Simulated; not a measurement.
The fermium ion Fm65+, configuration [Ar] 3d10 4s2 4p5 (the NIST ground configuration).

Method: Dirac Kohn-Sham, LB94 model potential, spin-unpolarised, spherical densities, finite nucleus; open shells fill j = l - 1/2 first; Fermi nuclear charge, rms radius 5.89 fm (estimated from 0.836 A^(1/3) + 0.57 fm); computed with a radial shooting solver on a logarithmic mesh with Libxc functionals.

Energy parts (hartree):
kinetic: 41259.1568
electron-nucleus: -77163.8456
Hartree: 5080.2458
(The LB94 potential has no energy functional, so no total or exchange-correlation energy is given.)

Orbitals (lengths in bohr, moments of r in powers of bohr; <r^-3> diverges for s and p1/2; r(90%) holds 90 % of the orbital's charge):
\begin{tabular}{lrrrrrrr}
orbital & occ. & eigenvalue (hartree) & <r^-3> & <r> & r(90%) & <r^2> & small-component weight \\ \hline
1s1/2 & 2 & -5389.853 & - & 0.01199 & 0.0224 & 0.0002046 & 1.55e-01 \\
2s1/2 & 2 & -1161.719 & - & 0.04933 & 0.0786 & 0.002959 & 3.74e-02 \\
2p1/2 & 2 & -1131.204 & - & 0.03935 & 0.0674 & 0.001989 & 3.77e-02 \\
2p3/2 & 4 & -914.3215 & 48470 & 0.05070 & 0.0825 & 0.003134 & 3.07e-02 \\
3s1/2 & 2 & -405.9068 & - & 0.1275 & 0.188 & 0.01876 & 1.33e-02 \\
3p1/2 & 2 & -391.9349 & - & 0.1189 & 0.180 & 0.01660 & 1.33e-02 \\
3p3/2 & 4 & -339.2142 & 12980 & 0.1380 & 0.206 & 0.02211 & 1.13e-02 \\
3d3/2 & 4 & -317.7252 & 2340 & 0.1181 & 0.183 & 0.01630 & 1.12e-02 \\
3d5/2 & 6 & -307.4233 & 1708 & 0.1236 & 0.190 & 0.01772 & 1.07e-02 \\
4s1/2 & 2 & -196.4615 & - & 0.2547 & 0.362 & 0.07335 & 6.07e-03 \\
4p1/2 & 2 & -190.2263 & - & 0.2489 & 0.358 & 0.07062 & 6.02e-03 \\
4p3/2 & 3 & -171.9846 & 4696 & 0.2767 & 0.395 & 0.08692 & 5.33e-03 \\
\end{tabular}

The highest occupied level is 4p3/2 at -4679.9 eV. The density falls to 0.001 e/bohr^3 at r = 0.71 bohr.

The calculation behind this took 0.15 s of wall time on one thread (processor not recorded).
